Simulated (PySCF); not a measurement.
Stepwise substitution at one centre (B H-CH3). Gas-phase values, no solvent. Strings in code marks are SMILES.

The S1–T1 gap (TDA) from two functionals at the same geometries (CAM-B3LYP-D3(BJ)/def2-TZVP), both in PySCF: PBE-D3(BJ)/def2-TZVP and CAM-B3LYP-D3(BJ)/def2-TZVP. Excitations are Tamm–Dancoff values on a coarser integration grid. The basis has no diffuse functions, so Rydberg states are missing or too high.

```
species                              CAM-B3LYP-D3(BJ)/def2-TZVP (eV)
-----------------------------------  -------------------------------
1 of 3 H replaced by CH3                                        0.68
2 of 3 H replaced by CH3 (`CBC`)                                0.61
3 of 3 H replaced by CH3 (`CB(C)C`)                             0.55
```

Task: What does PBE-D3(BJ)/def2-TZVP give for each?

Result: 
- 1 of 3 H replaced by CH3: 0.68
- 2 of 3 H replaced by CH3 (`CBC`): 0.60
- 3 of 3 H replaced by CH3 (`CB(C)C`): 0.54
Over these rows, drawn at random from the members with no instability flagged (it was tested for open shells, ions and some series alone), PBE minus CAM-B3LYP-D3(BJ): mean -0.01 eV, from -0.01 eV to 0.00 eV.
